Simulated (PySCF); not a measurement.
Precursor series Zr OCH3-Br. All species are isolated molecules in the gas phase. One relaxed conformer stands for each flexible species; it need not be the lowest. In the def2 sets, heavy atoms carry core potentials. All members: neutral, multiplicity 1. Level: TPSSh-D3(BJ)/def2-TZVP // r2SCAN-D4/def2-SVP (PySCF), beside PBE-D3(BJ)/def2-TZVP // r2SCAN-D4/def2-SVP (PySCF) at the same geometries.  Orbital energies are measured against the vacuum level.

```json
[
 {"species": "[Zr(Br)4]", "LUMO, PBE (eV)": "-3.61", "LUMO, TPSSh-D3(BJ) (eV)": "-3.29"},
 {"species": "[Zr(OCH3)(Br)3]", "LUMO, PBE (eV)": "-2.87", "LUMO, TPSSh-D3(BJ) (eV)": "-2.52"},
 {"species": "[Zr(OCH3)2(Br)2]", "LUMO, PBE (eV)": "-2.16", "LUMO, TPSSh-D3(BJ) (eV)": "withheld"},
 {"species": "[Zr(OCH3)3(Br)]", "LUMO, PBE (eV)": "-1.09", "LUMO, TPSSh-D3(BJ) (eV)": "-0.64"},
 {"species": "[Zr(OCH3)4]", "LUMO, PBE (eV)": "-0.53", "LUMO, TPSSh-D3(BJ) (eV)": "-0.07"}
]
```

### Question
Fit y = a + b·x, y being the LUMO at the first level, to the 4 complete rows by least squares, with x = the PBE value in eV. Give a, b and the rms residual, and predict the withheld value.

### Answer
Means of the 4 rows: x̄ = -2.025, ȳ = -1.63 eV. Σ(x − x̄)² = 6.3355 and Σ(x − x̄)(y − ȳ) = 6.641, so b = 1.048 and a = ȳ − b·x̄ = 0.492 eV. The rms residual is 0.007 eV. At x = -2.16 the line gives -1.77 eV. The run for [Zr(OCH3)2(Br)2] gave -1.77 eV, so the line is off by 0.00 eV, within twice the rms residual.

Codes: PySCF.
